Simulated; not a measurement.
Reactions of CH₆BFO₂Si, SMILES `OB([SiH3])OCF`.

Isolated molecules relaxed with PBE0-D4/def2-TZVP; ΔE leaves out vibrations. CCSD(T)/CBS adds triple-zeta CCSD(T) − MP2 to the extrapolated MP2 energy (def2 sets, frozen cores). This one scheme is used for every species. For Se outer-core shells are correlated without core-valence functions, which leaves a few kJ/mol of doubt a bond. Scalar relativity is left out up to krypton. Each species was taken in one conformer, which may not be the lowest.

Order these by ΔE at CCSD(T)/CBS, lowest first. (Best estimate.)
A. `OB([SiH3])OCF` + H₂ → `OB[SiH3]` + `OCF`
B. `OB([SiH3])OCF` + `O[SiH3]` → `OB([SiH3])O[SiH3]` + `OCF`
C. `OB([SiH3])OCF` + `FCCl` → `OB([SiH3])C(F)Cl` + `OCF`
D. `OB([SiH3])OCF` + `N[SiH3]` → `OB([SiH3])N[SiH3]` + `OCF`
E. `OB([SiH3])OCF` + CH₄ → `CB(O)OCF` + SiH₄
F. `OB([SiH3])OCF` → `OCB(F)O[SiH3]`
G. `OB([SiH3])OCF` + `NC(Cl)=[Se]` → `[SiH3]NC(Cl)=[Se]` + `OBOCF`
H. `OB([SiH3])OCF` + `[CH3][Al]([OH])[OH]` → `[CH3][Al]([OH])[O][SiH3]` + `OBOCF`

F (-186.6 kJ/mol), H (-141.9 kJ/mol), G (-79.8 kJ/mol), E (-31.7 kJ/mol), B (-17.3 kJ/mol), D (+2.1 kJ/mol), A (+104.7 kJ/mol), C (+121.9 kJ/mol).

Largest T1 diagnostic: 0.016, for `NC(Cl)=[Se]`.

Wall times of runs on species here (2 to 13 atoms): PBE0-D4/def2-TZVP relaxation (18 runs), 0.15 s to 3.3 min each; PBE0-D4/def2-TZVP vibrational analysis (14 runs), 0.15 s to 3.7 min each. They ran on 2 to 4 threads of various AMD EPYC, Arm Neoverse and Intel Xeon processors (where recorded). Some hosts were shared with other jobs. The program was a development build.
